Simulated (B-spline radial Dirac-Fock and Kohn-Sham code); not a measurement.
**How the binding energies of Hs¹⁰⁺ add up**

System: the Hs¹⁰⁺ ion in the configuration [Rn] 5f12 (tabulated as the ground configuration, which this calculation does not bear out); nuclear rms radius 5.9666 fm (A = 269).

Level of theory: relaxed Dirac-Fock hole states (ΔSCF) with Breit and QED corrections and a finite nucleus; a radial finite-basis atomic code. Correlation energy is missing from these numbers. Energies are counted from the vacuum level. Subshells whose hole state is unreliable or did not converge are left out.

All terms are in eV, carry their sign (relaxation lowers the binding energy) and add up to the binding energy; ⟨r⟩ is the mean radius of the orbital in the initial state.

```
subshell  −ε (Koopmans)  relaxation    Breit      QED  binding energy  ⟨r⟩ (bohr)
      1s       174644.0     -120.52  -857.98  -460.71        173204.8       0.011
      2s        35213.1      -70.07  -117.30   -85.50         34940.2       0.043
   2p1/2        34170.6      -77.62  -195.50   -15.21         33882.3       0.034
   2p3/2        25332.6      -66.91   -87.92   -12.62         25165.2       0.047
      3s         9555.6      -39.35   -25.02   -19.56          9471.7       0.114
   3p1/2         9067.4      -41.54   -41.67    -4.03          8980.2       0.106
   3p3/2         6932.5      -35.72   -17.57    -3.69          6875.6       0.128
   3d3/2         6185.5      -40.15   -17.02     1.14          6129.5       0.110
   3d5/2         5806.4      -38.44   -11.36     0.30          5756.9       0.116
      4s         2837.6      -18.36    -6.40    -5.48          2807.4       0.245
   4p1/2         2603.4      -18.79   -10.73    -0.99          2572.9       0.241
   4p3/2         1998.2      -15.76    -3.82    -0.96          1977.6       0.281
   4d3/2         1634.8      -16.43    -3.29     0.36          1615.5       0.273
   4d5/2         1532.8      -15.63    -1.83     0.14          1515.5       0.285
      5s          843.9       -6.81    -1.66    -1.54           833.9       0.490
   5p1/2          740.0       -6.60    -2.74    -0.23           730.4       0.501
   5p3/2          572.8       -4.98    -0.80    -0.23           566.8       0.580
   5d3/2          418.7       -4.45    -0.56     0.12           413.8       0.620
   5d5/2          393.7       -4.07    -0.22     0.06           389.5       0.644
      5f          210.2       -2.90     0.16     0.08           207.5       0.768
      6s          269.1       -1.09    -0.40    -0.39           267.2       0.996
   6p1/2          228.6       -1.02    -0.63    -0.05           226.9       1.051
   6p3/2          188.7       -0.59    -0.16    -0.04           188.0       1.223
```

For the deepest level, K (1s), the Breit terms make up -0.495 % of the binding energy, QED -0.266 % and orbital relaxation -0.070 %.

Going to the tabulated ground configuration of the next ion removes an electron from O6,7 (5f), computed at 207.5 eV. NIST lists 206.1 ± 2.4 eV as the ionisation energy of this species (theoretical), -1.44 eV from the computed value, within the stated uncertainty.
